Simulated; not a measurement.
Results of a calculation; reference values are marked as such.
Polarisability of the fermium ion Fm5+, [Rn] 5f9, at imaginary frequency. Level of theory: scalar-relativistic Kohn-Sham, LDA (Slater exchange, VWN5 correlation), spin-polarised, spherical densities, finite nucleus; open shells are filled with parallel spins first (spin-orbit coupling, left out, can overturn this in heavy ions); Fermi nuclear charge, rms radius 5.89 fm (estimated from 0.836 A^(1/3) + 0.57 fm) (a radial shooting solver on a logarithmic mesh with Libxc functionals). Response by self-consistent Sternheimer equations with the Hartree and adiabatic LDA kernel, the relativistic mass of each level held fixed and spin-orbit coupling left out.

| w (hartree) | alpha1(iw) (bohr^3) |
|---|---|
| 0.00266 | 4.414 |
| 0.0143 | 4.413 |
| 0.0360 | 4.411 |
| 0.0697 | 4.405 |
| 0.118 | 4.388 |
| 0.186 | 4.352 |
| 0.280 | 4.278 |
| 0.413 | 4.134 |
| 0.605 | 3.873 |
| 0.892 | 3.431 |
| 1.35 | 2.768 |
| 2.12 | 1.936 |
| 3.59 | 1.105 |
| 6.94 | 0.4598 |
| 17.5 | 0.1081 |

Static values: alpha1 = 4.414 bohr^3 (0.6540 angstrom^3; uncoupled 8.565). C6 = 27.60, triple-dipole C9 = 85.74 atomic units. One-pole (London) frequency 4 C6 / (3 alpha1^2) = 1.889 hartree, against 2.500 for minus the highest occupied eigenvalue.

Cost: the calculation behind this took 1.6 s of wall time on one thread (processor not recorded).
